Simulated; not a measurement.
Bh, 107 electrons, occupied as [Rn] 5f14 6d5 7s2. Calculated with a radial shooting solver on a logarithmic mesh with Libxc functionals: Dirac Kohn-Sham, PBEsol, spin-unpolarised, spherical densities, finite nucleus; open shells are shared between the two j in proportion to 2j + 1; Fermi nuclear charge, rms radius 5.97 fm (estimated from 0.836 A^(1/3) + 0.57 fm).

Radial electron density D(r) = 4 pi r^2 rho(r):

r (bohr)  D(r) (e/bohr)
0.001934          104.5
0.002251          118.3
0.002642          133.1
0.0031            147.7
0.003609          160.5
0.004236          171.9
0.004971          180.4
0.005787          184.8
0.006791          185.1
0.007905          181.4
0.009277          174.3
0.01089           165.9
0.01267           159.4
0.01487           157.4
0.01745           162.7
0.02032           174.6
0.02384           191.8
0.02798           207.5
0.03257           214.6
0.03823           209.8
0.0445            195.9
0.05222           180.8
0.06129           177.4
0.07135           189.4
0.08372           208.8
0.09825           215.8
0.1144            199.6
0.1342            168.2
0.1563            147.8
0.1834            151.0
0.2152            164.7
0.2505            160.8
0.294             129.2
0.345             89.89
0.4016            68.21
0.4713            64.32
0.5531            64.54
0.6439            58.17
0.7556            45.93
0.8797            34.38
1.032             24.84
1.211             17.60
1.41              12.24
1.655             8.124
1.942             5.423
2.261             3.782
2.653             2.582
3.114             1.659
3.625            0.9801
4.254            0.4846
4.952            0.2111
5.811           0.07357
6.819           0.02096
7.939          0.005148
9.316         0.0009210

D(r) has 5 maxima, at r = 0.00632, 0.0334, 0.0952, 0.228, 0.523 bohr, and minima at 0.0144, 0.0584, 0.165, 0.456 bohr, inside which lie 2.18, 10.63, 30.34, 63.72 electrons.

Time and hardware: the calculation behind this took 0.24 s of wall time on one thread (processor not recorded).
